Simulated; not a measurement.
Results of a calculation; reference values are marked as such.
Trend from Mg4+ to Ra4+: ionisation energy by Delta-SCF between NIST ground configurations, and size. Code: a radial shooting solver on a logarithmic mesh with Libxc functionals. Model: Dirac Kohn-Sham, PBE, spin-unpolarised, spherical densities, point nucleus; open shells fill j = l - 1/2 first.

species	configuration	configuration of the ion	IE (eV)	NIST (eV)	kind	-e(HOMO) (eV)	outermost	<r> outermost (bohr)	r at 0.001 e/bohr^3 (bohr)
Mg4+	[He] 2s2 2p4	[He] 2s2 2p3	146.20	141.33	semi-emp.	128.68 (2p3/2)	2s1/2	0.649	1.90
Ca4+	[Ne] 3s2 3p4	[Ne] 3s2 3p3	86.495	84.3	semi-emp.	77.215 (3p3/2)	3p3/2	1.16	2.66
Sr4+	[Ar] 3d10 4s2 4p4	[Ar] 3d10 4s2 4p3	71.562	71	semi-emp.	64.083 (4p3/2)	4p3/2	1.45	2.99
Ba4+	[Kr] 4d10 5s2 5p4	[Kr] 4d10 5s2 5p3	59.118	58	theory	53.060 (5p3/2)	5p3/2	1.80	3.38
Ra4+	[Hg] 6p4	[Hg] 6p3	53.267	53	theory	47.785 (6p3/2)	6p3/2	2.00	3.54

Reference values: NIST Atomic Spectra Database (exp. = measured, semi-emp. = semi-empirical, theory = theoretical value adopted there). Spin polarisation and multiplet splitting are left out, so open shells lie too high by an amount that depends on their filling.

Beside tabulated values, note that spin-unpolarised runs miss the spin-polarisation part of the exchange energy of open shells.

Run times: 10 timed runs behind this took 0.04 to 0.2 s of wall time each (median 0.1 s), on one thread (processor not recorded).
